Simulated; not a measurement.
Kinetic energies: the exact non-interacting value of the Kohn-Sham orbitals and orbital-free approximations, in hartree. Species: Mc [Rn] 5f14 6d10 7s2 7p3; Yb+ [Xe] 4f14 6s1. Calculated with a radial shooting solver on a logarithmic mesh with Libxc functionals: non-relativistic Kohn-Sham, exchange-only B88, spin-polarised, spherical densities, point nucleus. Every spin shell is full or empty, so the densities are truly spherical. Functionals are evaluated on that one density, not self-consistently.

functional,Mc,Yb+
exact,43584.2,13392.1
Thomas-Fermi,41796,12737
von Weizsacker,13650,4966.1
TF + vW,55446,17703
TF + vW/9,43313,13289
TF + vW/5,44526,13730
LC94,43600,13385
Perdew 92,43316,13290
Thakkar,43203,13284
LKT,49638,15628
PG1,48286,15136
DePristo-Kress,43494,13358
Ernzerhof,43388,13319

Of two timed runs behind this, the shorter took 0.36 s of wall time and the longer 0.46 s, on one thread (processor not recorded).
